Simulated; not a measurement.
Consider the ligand exchange at a W–C bond: `[CH3][W](=[O])(=[O])[F]` + H–F → `[O]=[W](=[O])([F])[F]` + CH₄.

Gas-phase electronic energies from the program, PBE0-D4/def2-TZVP geometries. CBS: MP2 limit from def2 TZ/QZ plus the TZ coupled-cluster correction, frozen cores. This one scheme is used for every species. Functionals use def2-TZVPP. Elements past krypton have def2 core potentials. For W outer-core shells are correlated without core-valence functions, which leaves a few kJ/mol of doubt a bond.

```
             level  ΔE (kJ/mol)  difference from CCSD(T)/CBS
           PBE0-D4       -125.1                         -9.5
          BHLYP-D4       -130.8                        -15.2
            revPBE       -138.1                        -22.5
            r2SCAN       -141.9                        -26.3
             BHLYP       -136.4                        -20.8
           LC-ωPBE       -137.8                        -22.2
SCS-MP2/def2-TZVPP       -126.5                        -10.9
   CCSD/def2-TZVPP       -119.0                         -3.4
SCS-MP2/def2-QZVPP       -124.4                         -8.8
      HF/CBS(def2)       -138.5                        -22.9
       CCSD(T)/CBS       -115.6                            0
```

Largest T1 diagnostic among the species: 0.023, so the coupled-cluster value is less sure than usual.

At CCSD(T), def2-SVP lies −21.0 kJ/mol from the extrapolated value and def2-TZVPP −3.8 kJ/mol. From r2SCAN to r2SCAN0 (25 % exact exchange), in def2-TZVPP and without D4, ΔE moves by +9.6 kJ/mol. In def2-TZVPP, CCSD(T) changes the Hartree–Fock value by +18.8 kJ/mol (the triples alone add −0.5 kJ/mol) and MP2 changes it by +18.0 kJ/mol.

CCSD(T)/CBS has its own doubt, a few kJ/mol and more with outer-core shells, so smaller differences from it don't rank the levels.

Wall-clock times of runs on species here (2 to 8 atoms): PBE0-D4/def2-TZVPP single point (4 runs), 0.15 to 1.7 s each on 2 to 4 threads; LC-wPBE/def2-TZVPP single point (2 runs), 1.6 to 1.7 s each on 4 threads; PBE0-D4/def2-TZVP relaxation (4 runs), 0.76 to 13 s each on 2 to 4 threads; CCSD(T)/def2-TZVPP single point (4 runs), 0.25 s to 1.7 min each on 2 to 4 threads. They ran on Arm Neoverse V1 or Intel Xeon Platinum 8488C (where recorded). Some hosts were shared, and the program was a development build.
